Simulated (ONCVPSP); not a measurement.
**protactinium: ONCV pseudisation with LDA (Perdew-Wang 92), scalar-relativistic reference atom.**

* Element: Pa (Z = 91)
* Generator: ONCVPSP 4.0.1
* Type: optimised norm-conserving Vanderbilt (ONCV)
* Functional: LDA (Perdew-Wang 92)
* Relativity: scalar-relativistic
* Frozen core: [Xe] 4f14 5d10
* Valence charge: 13
* Reference configuration: 5f2 6s2 6p6 6d1 7s2
* Partial waves: 6s+7s: rc 2.50 bohr, ncon 3, nbas 7, qcut 3.9 1/bohr, 2 projectors; 6p: rc 2.95 bohr, ncon 3, nbas 8, qcut 4.9 1/bohr, 2 projectors, debl 0.9 Ha; 6d: rc 4.00 bohr, ncon 4, nbas 9, qcut 4.1 1/bohr, 2 projectors, debl 0.3 Ha; 5f: rc 1.82 bohr, ncon 4, nbas 9, qcut 9.4 1/bohr, 1 projector
* Local potential: polynomial inside 1.50 bohr (lpopt 5, dvloc0 1 Ha)
* Core correction: none

All-electron outer shells of the reference configuration (LDA (PZ), scalar-relativistic, ld1.x):

```csv
shell,level (eV),outermost node (bohr),outermost maximum (bohr)
5d,-93.14,0.43,0.82
6s,-45.90,0.80,1.39
6p,-22.53,0.91,1.65
7s,-4.33,1.79,3.54
6d,-2.51,1.10,2.49
5f,-2.50,0.45,1.11
```

What the tests gave:

```
Cutoffs needed      : 34 Ha and 38 Ha (the cutoffs (Ha) at which the residual kinetic energy of the hardest occupied pseudo-wave falls to 1 and 0.1 mHa per electron)
Ghost test          : ghosts flagged at negative energy: s at -14.3 eV; GHOST(+) flagged for p at 52.0 eV; a true bound ghost makes a file unfit for plane-wave use
Configuration tests : 2 of 4 tests not solved or not reliable
```

Generation and tests took about 6.2 s on one core of a shared server CPU.
